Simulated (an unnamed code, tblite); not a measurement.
**Redistribution: C2H5Cl + C2H4FI → CH2ClI + C3H7F**

Species: C2H5Cl (chloroethane) `CCCl`, singlet; C2H4FI `CC(F)I`, singlet; CH2ClI (chloroiodomethane) `ClCI`, singlet; C3H7F (2-fluoropropane) `CC(C)F`, singlet. The partners trade CH3 for I; both sit on C, so the bond types are kept.

Shapes, held fixed at every level: PBE0-D4/def2-TZVP. Programs: unnamed code, tblite 0.8.0. The zero-point and thermal change to 298 K, harmonic and unscaled (PBE0-D4/def2-TZVP), is -0.9 kJ/mol.

| level | kind | ΔH(298 K) (kJ/mol) | less CCSD(T)/def2-TZVPP | core time (sum over the molecules) |
| --- | --- | --- | --- | --- |
| GFN2-xTB | semi-empirical | +6.6 | +2.0 | – |
| PBE-D4/def2-TZVPP | GGA | +8.4 | +3.8 | 18 s |
| r2SCAN-D4/def2-TZVPP | meta-GGA | +8.9 | +4.3 | 36 s |
| wB97M-V/def2-TZVPP | range-separated hybrid | +4.9 | +0.3 | 75 s |
| wB97X-V/def2-TZVPP | range-separated hybrid | +4.6 | 0.0 | 54 s |
| MP2/def2-SVP | perturbation theory | +6.5 | +1.9 | – |
| CCSD(T)/def2-SVP | coupled cluster or CI | +6.2 | +1.6 | 27 s |
| CCSD/def2-TZVPP | coupled cluster or CI | +3.6 | -1.0 | – |
| CCSD(T)/def2-TZVPP | coupled cluster or CI | +4.6 | 0.0 | 9.3 min |

The highest level, CCSD(T)/def2-TZVPP, gives ΔH(298 K) = +4.6 kJ/mol; the levels span +3.6 to +8.9. The column of differences is taken from that level and isn't an error. No measured value is set beside it here. For atoms past krypton def2 sets carry core potentials with scalar relativity. Outer-core shells of I are correlated, in sets that cover them unevenly. Core time is wall time times threads, on shared x86 and Arm servers, and rough.

Timing: 43 timed runs behind this, on 1 to 4 threads of various Arm Neoverse and Intel Xeon processors (where recorded). Of these: PBE0-D4/def2-TZVP vibrational analysis in the unnamed code (4 runs, 5 to 11 atoms), 19 s to 2.4 min each on 2 to 4 threads. The times give a sense of scale, and aren't a controlled comparison. Some hosts were shared with other jobs. The unnamed code was a development build.
